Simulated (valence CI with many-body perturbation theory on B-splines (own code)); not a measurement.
Results of a calculation; reference values are marked as such.
# Mc¹⁰⁸⁺: what the settings do

Method: valence CI with perturbative core correlation (CI+MBPT): five valence electrons over a frozen Dirac-Fock core [He], a basis of 6 s, 6 p, 5 d, 3 f, 1 g functions for each j, with the one-electron correlation potential Σ1 (screened to all orders), the two-electron term Σ2, the three-electron term Σ3, Breit, model QED; selected single and double excitations, second order for the rest, scaled by the run's own slope (own B-spline code, finite nucleus).

No measured spectrum was set against this ion. As an estimate, large intervals hold to a few tenths of a per cent, small ones and those within an open d or f shell to about a per cent. Among the levels kept, up to 2500 cm⁻¹ of a level comes from second order outside the variational space, and about a tenth of that is noise between levels of different J, which matters for small intervals. The start configuration was taken from a lighter ion of the sequence.

The reference run has the lowest level (2s^2 2p1/2^2 2p3/2) J=3/2 and an ionisation energy of 42993.0 eV. Its largest variational space holds 9999 state functions.

Levels are named by their leading jj configuration (3d3/2^4 stands for four electrons in 3d with j = 3/2), which in mixed levels can hold well under half, so a name can repeat and another be missing.

Changed runs:
A. shift of the energy in Σ1 (hartree) 0 → -212.817; Davidson tolerance 2e-05 → 0.001
B. hole-hole ladder in Σ2 on → off; core polarisation of operators on → off
C. core polarisation of operators on → off
D. highest l in the core sums 6 → 2 (bad on purpose)

Excitation energies of the reference run in Ry, and shifts in cm⁻¹:

```
                     Level  Reference        A        B  C       D
(2s^2 2p1/2 2p3/2^2) J=3/2      953.9     -176      -58  0    +619
(2s^2 2p1/2 2p3/2^2) J=5/2      954.5     -176      -58  0    +619
(2s^2 2p1/2 2p3/2^2) J=1/2      963.5     -176     -5.5  0    +619
(2s 2p1/2^2 2p3/2^2) J=5/2      996.9      -59     -664  0    -302
(2s 2p1/2^2 2p3/2^2) J=1/2     1012.6      -59     -610  0    -301
(2s 2p1/2^2 2p3/2^2) J=3/2     1012.9      -59     -663  0    -302
   (2s^2 2p1/2^2 3s) J=1/2     1452.4      -20     +167  0    +322
(2s^2 2p1/2^2 3p1/2) J=1/2     1465.7     +4.8      +18  0    +127
(2s^2 2p1/2^2 3p3/2) J=3/2     1747.3      -35     +3.9  0    +242
(2s^2 2p1/2^2 3d3/2) J=3/2     1758.2      -42     +4.0  0    +419
(2s^2 2p1/2^2 3d5/2) J=5/2     1812.4      -44     +4.4  0    +385
      (2s^2 2p3/2^3) J=3/2     1924.7     -352      -68  0   +1221
    Ionisation energy (eV)    42993.0  -0.0059  +0.0006  0  +0.041
```

No effect on these energies: C.

Timing: 5 timed runs behind this needed 13 to 14 s of wall time each (median 13 s), on one thread of Arm Neoverse N1. The hosts were shared with other jobs.
